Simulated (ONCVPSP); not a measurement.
## Pseudopotential generation for Mg (Z = 12): ONCV, PBE, scalar-relativistic.

ONCVPSP 4.0.1 input, shortened (lines: element, Z, core and valence counts, functional; n l f; lmax; l rc ep ncon nbas qcut; lloc lpopt rc5 dvloc0; l nproj debl; icmod fcfact rcfact), PBE, scalar-relativistic:

```
  Mg 12.00    3    1        4      upf
    1    0    2.00
    2    0    2.00
    2    1    6.00
    3    0    2.00
    2
    0    2.15    0.00    3    7    3.50
    1    1.65    0.17    4    7    6.00
    2    1.90    0.09    4    8    4.70
    4    5    1.45    0.00
    0    2    2.40
    1    2    1.30
    2    3    2.40
    3    3.00    1.40
```

All-electron outer shells of the reference configuration (PBE, scalar-relativistic, ld1.x):

```
shell  level (eV)  outermost node (bohr)  outermost maximum (bohr)
   2p      -46.61                      –                      0.48
   3s       -4.70                   0.90                      2.56
```

Problem. Does the generator finish with these settings?

Solution. Yes, a potential is produced and its reference levels are reproduced.

Problem. Estimate the cutoffs (Ha) at which the residual kinetic energy of the hardest occupied pseudo-wave falls to 1 and 0.1 mHa per electron.

Solution. 3.8 Ha and 5.2 Ha. The cutoffs count occupied waves only; projector 2 of the p channel, the hardest unoccupied one, needs 63 Ha at the loose tolerance.

Problem. Does the potential have ghost states?

Solution. Ghosts flagged at negative energy: p at -36.7 eV; GHOST(+) flagged for s at 105.5 eV. A true bound ghost makes a file unfit for plane-wave use.

Problem. Tests: 3s1; 3s1.5; 3s1 3p1; 3s0 3p2. Which has the largest error in its energy relative to the reference configuration, and how large is it?

Solution. 3s0 3p2, with +34 meV (all-electron minus pseudo) on +7.18 eV.

Timing: the ONCVPSP run behind this took 2.6 s (wall time) on one thread (processor not recorded).
